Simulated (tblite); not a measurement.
Compound: C5H9GeSi (doublet state).
Numbering: `[SiH3:1][C:2]#[C:3][GeH2:4][C@@H:5]1[CH:6][CH2:7]1` (hydrogens: H8, H9, H10 on Si1; H11, H12 on Ge4; H13 on C5; H14 on C6; H15, H16 on C7)
Bond orders are those of one Lewis drawing.

Computed with GFN2-xTB (tblite), gas phase: L-BFGS steps from a force-field or distance-geometry start until the largest atomic force falls under 0.01 eV/Å.

Step 59: E = -510.0225 eV
```
atom  x, y, z in Å  |  force x, y, z in eV/Å
Si1     3.4954   -0.7980    0.5531   -0.015   0.014  -0.010
C2      1.9308   -0.1839   -0.2248   -0.017   0.020  -0.002
C3      0.9120    0.2469   -0.7202    0.018  -0.015  -0.011
Ge4    -0.6976    0.9348   -1.4545   -0.023  -0.010   0.044
C5     -2.1885    0.5483   -0.2233    0.016   0.018  -0.003
C6     -1.9075    0.6386    1.2001   -0.046  -0.018   0.001
C7     -2.0618   -0.6989    0.6402    0.007   0.004   0.000
H8      3.1816   -1.2321    1.9167   -0.002  -0.017  -0.005
H9      4.0062   -1.9113   -0.2512   -0.015  -0.005   0.007
H10     4.4590    0.3049    0.5744    0.000   0.006  -0.005
H11    -0.9129    0.3357   -2.8197    0.020  -0.011  -0.022
H12    -0.5307    2.4192   -1.6237    0.010   0.019  -0.017
H13    -3.1684    0.8542   -0.5845    0.024  -0.003   0.004
H14    -2.4096    1.1430    1.9985    0.001  -0.018  -0.003
H15    -2.9421   -1.2890    0.8798    0.021   0.017   0.007
H16    -1.1737   -1.3034    0.4866    0.001  -0.002   0.018
```

Step 60: E = -510.0229 eV
```
atom  x, y, z in Å  |  force x, y, z in eV/Å
Si1     3.4931   -0.7998    0.5525   -0.011   0.013  -0.010
C2      1.9298   -0.1833   -0.2258   -0.019   0.013  -0.008
C3      0.9115    0.2459   -0.7239    0.024  -0.012   0.001
Ge4    -0.6980    0.9372   -1.4539   -0.024  -0.014   0.033
C5     -2.1885    0.5471   -0.2232    0.026   0.054  -0.025
C6     -1.9095    0.6427    1.1999   -0.053  -0.014   0.040
C7     -2.0558   -0.6964    0.6430    0.005  -0.030  -0.014
H8      3.1771   -1.2349    1.9154   -0.001  -0.013  -0.005
H9      4.0053   -1.9144   -0.2494   -0.018  -0.001   0.005
H10     4.4561    0.3037    0.5731    0.000   0.003  -0.002
H11    -0.9144    0.3380   -2.8186    0.018  -0.010  -0.026
H12    -0.5279    2.4210   -1.6242    0.006   0.020  -0.013
H13    -3.1686    0.8489   -0.5860    0.011  -0.004  -0.001
H14    -2.4198    1.1403    1.9977    0.009  -0.006  -0.013
H15    -2.9334   -1.2908    0.8807    0.016   0.011   0.017
H16    -1.1648   -1.2963    0.4900    0.010  -0.010   0.021
```

Step 61: E = -510.0232 eV
```
atom  x, y, z in Å  |  force x, y, z in eV/Å
Si1     3.4865   -0.8047    0.5514   -0.005   0.010  -0.005
C2      1.9257   -0.1864   -0.2299   -0.015   0.008  -0.011
C3      0.9088    0.2435   -0.7301    0.020  -0.005   0.009
Ge4    -0.7001    0.9423   -1.4536   -0.015  -0.004  -0.003
C5     -2.1898    0.5417   -0.2265    0.020   0.051   0.002
C6     -1.9144    0.6524    1.1967   -0.055  -0.054   0.017
C7     -2.0410   -0.6936    0.6499    0.000  -0.004  -0.027
H8      3.1657   -1.2392    1.9136    0.001  -0.010  -0.007
H9      4.0021   -1.9211   -0.2461   -0.022   0.002   0.003
H10     4.4494    0.2990    0.5729    0.000   0.001   0.000
H11    -0.9167    0.3533   -2.8242    0.018  -0.003  -0.011
H12    -0.5260    2.4280   -1.6143    0.001   0.003  -0.008
H13    -3.1729    0.8283   -0.5948    0.021  -0.012   0.008
H14    -2.4319    1.1470    1.9915    0.004   0.003  -0.012
H15    -2.9112   -1.2985    0.8889    0.019   0.017   0.023
H16    -1.1419   -1.2829    0.5020    0.006  -0.002   0.022
```

Step 62: E = -510.0236 eV
```
atom  x, y, z in Å  |  force x, y, z in eV/Å
Si1     3.4827   -0.8072    0.5504    0.003   0.005   0.002
C2      1.9237   -0.1874   -0.2325   -0.002  -0.002  -0.008
C3      0.9078    0.2425   -0.7341    0.004   0.006   0.010
Ge4    -0.7016    0.9454   -1.4521    0.009   0.008  -0.042
C5     -2.1894    0.5415   -0.2265    0.010   0.034   0.013
C6     -1.9206    0.6564    1.1971   -0.025  -0.049   0.015
C7     -2.0327   -0.6912    0.6528   -0.004  -0.005  -0.034
H8      3.1590   -1.2422    1.9119    0.002  -0.006  -0.007
H9      4.0005   -1.9251   -0.2436   -0.024   0.004  -0.001
H10     4.4454    0.2966    0.5720    0.002   0.000   0.002
H11    -0.9191    0.3585   -2.8245    0.016   0.001  -0.001
H12    -0.5226    2.4314   -1.6135   -0.004  -0.008  -0.003
H13    -3.1732    0.8182   -0.5994    0.006  -0.007   0.006
H14    -2.4418    1.1479    1.9904   -0.010   0.015   0.001
H15    -2.8976   -1.3033    0.8906    0.006   0.009   0.023
H16    -1.1283   -1.2730    0.5084    0.013  -0.003   0.023
```

Q: Estimate the geometry and energy of step 63. (The exact step hangs on the optimiser's Hessian estimate; all steps are aligned on step 62, rigid shifts and turns removed.)

A: E = -510.0239 eV, largest force 0.059 eV/Å
```
atom  x, y, z in Å  |  force x, y, z in eV/Å
Si1     3.4781   -0.8106    0.5496    0.004   0.003   0.005
C2      1.9210   -0.1896   -0.2358    0.010  -0.009  -0.003
C3      0.9060    0.2412   -0.7381   -0.012   0.015   0.006
Ge4    -0.7031    0.9489   -1.4524    0.024   0.015  -0.052
C5     -2.1895    0.5397   -0.2280   -0.002   0.005   0.025
C6     -1.9261    0.6612    1.1959   -0.007  -0.039   0.006
C7     -2.0228   -0.6892    0.6564   -0.003   0.004  -0.031
H8      3.1513   -1.2454    1.9104    0.003  -0.004  -0.007
H9      3.9979   -1.9296   -0.2412   -0.024   0.003  -0.005
H10     4.4407    0.2932    0.5718    0.004   0.001   0.004
H11    -0.9206    0.3687   -2.8278    0.014   0.001   0.002
H12    -0.5210    2.4355   -1.6077   -0.007  -0.012  -0.001
H13    -3.1750    0.8036   -0.6053    0.005  -0.004   0.008
H14    -2.4507    1.1527    1.9866   -0.017   0.013   0.005
H15    -2.8817   -1.3088    0.8963    0.001   0.007   0.016
H16    -1.1120   -1.2625    0.5168    0.008   0.002   0.022
```

The energy changes by -0.0003 eV. The first-order estimate −F·Δx gives -0.0003 eV and the mean of the old and new forces, exact on a quadratic surface, -0.0003 eV. The step makes an angle of 85° with the force vector and moves no atom by more than 0.021 Å.

The cost below is that of the whole relaxation. Hardware: one thread of an Arm Neoverse V1, no GPU, shared host with 64 logical CPUs at a one-minute load of 26. Cost: 0.67 s of wall time.
